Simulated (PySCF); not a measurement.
## Substituent chemical shifts

Parent skeleton `[CH:1]#[C:2][C:3](=[CH2:4])[C:5](=[CH2:6])[F:7]`; one hydrogen on atom 1 is replaced by X. Hydrogens on one atom are averaged.

Level of theory: GFN2-xTB structure, shielding tensors at PBE0/pcSseg-1 (GIAO), in PySCF 2.14.0 with density-fitted response routines (one conformer, no solvent model, non-relativistic, fast rotation and ring inversion assumed for equivalent nuclei).

References, each an isolated molecule treated in the same way: ¹³C (σref 186.93), ¹H (σref 31.72) vs TMS; ¹⁹F (σref 170.95) vs CFCl3.

Parent (X = H): C1 89.5, C2 84.6, C3 129.1, C4 133.6, C5 172.4, C6 102.2, F7 -118.3, H(C4) 6.24, H(C6) 5.37 ppm. Effects are Δδ = δ(X) − δ(H), positive for deshielding.

Known members:
```tsv
X	C1	C2	C3	C4	C5	C6	F7	H(C4)	H(C6)
cPr	+17.7	-5.7	+0.8	-4.4	+0.6	-1.9	+0.0	-0.22	-0.28
iPr	+18.4	-0.8	+1.0	-3.8	+0.8	-1.1	+0.1	-0.22	-0.11
CH3	+8.7	-1.8	+1.2	-3.4	+0.8	-1.1	+0.0	-0.22	-0.13
propynyl	-1.4	-10.3	+0.2	-0.1	+0.1	-0.1	+1.2	-0.03	-0.05
ethynyl	-2.0	-10.4	-0.5	+2.6	-0.4	+0.6	+1.8	+0.12	+0.00
```

Four more derivatives gave (Δδ, ppm):
```csv
compound,C1,C2,C3,C4,C5,C6,F7,H(C4),H(C6)
1,+14.6,-1.1,+1.0,-4.0,+0.9,-1.1,+0.1,-0.23,-0.10
2,+2.7,+7.8,-1.0,+1.7,-1.3,+1.4,+0.6,+0.08,+0.08
3,+6.2,+10.6,+0.1,-3.9,-0.9,+0.8,-0.1,-0.20,+0.03
4,+10.1,-2.3,+1.1,-3.8,+1.0,-1.0,-0.1,-0.22,-0.09
```

Their substituents are C2H5, CH2F, CH2SiH3, CHF2. Which is which?

## Answers

1: X = C2H5 (C=C(F)C(=C)C#CCC); 2: X = CHF2 (C=C(F)C(=C)C#CC(F)F); 3: X = CH2F (C=C(F)C(=C)C#CCF); 4: X = CH2SiH3 (C=C(F)C(=C)C#CC[SiH3]).

Unscaled 19F shifts against computed CFCl3 carry errors that often reach 10 to 50 ppm.

Time and hardware: 10 timed runs behind this (PBE0/pcSseg-1 NMR shielding; inputs of 12 to 21 atoms) took 14 to 56 s of wall time each (median 40 s), on one thread of Arm Neoverse V1. The hosts were shared with other jobs, which can slow a run.
